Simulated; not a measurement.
Reaction (formal exchange of groups at a C–N bond): `BNCOC=C` + `CCl` → `C=COCCCl` + `BN`

Gas-phase electronic energies from the program, PBE0-D4/def2-TZVP geometries. CCSD(T)/CBS is the MP2 limit (def2-TZVPP, def2-QZVPP) plus CCSD(T) − MP2 in def2-TZVPP, frozen cores. This one scheme is used for every species. DFT in def2-TZVPP. One conformer a species, not always the lowest.

| level | ΔE (kcal/mol) |
| --- | --- |
| r2SCAN | -4.6 |
| CCSD/def2-TZVPP | -4.9 |
| CCSD(T)/def2-TZVPP | -5.0 |
| HF/def2-QZVPP | -4.1 |

Q: What does CCSD(T)/CBS give? (An estimate is asked.)

A: the program gave: -5.2 kcal/mol. The listed levels differ from it by 0.6, 0.3, 0.2, 1.1 kcal/mol.

Largest T1 diagnostic among the species: 0.013.

In def2-TZVPP, CCSD(T) changes the Hartree–Fock value by −0.8 kcal/mol (the triples alone add −0.0 kcal/mol) and MP2 changes it by −1.2 kcal/mol.

CCSD(T)/CBS has its own doubt, a few kJ/mol and more with outer-core shells, so smaller differences from it don't rank the levels.

Wall times of runs on species here: MP2/def2-QZVPP single point (2 runs), 17 to 30 s each. They ran on 2 to 4 threads of AMD EPYC 7R13 or Intel Xeon Platinum 8488C, plus one NVIDIA H100 GPU for one of the runs. Shared hosts and GPUs; development build.
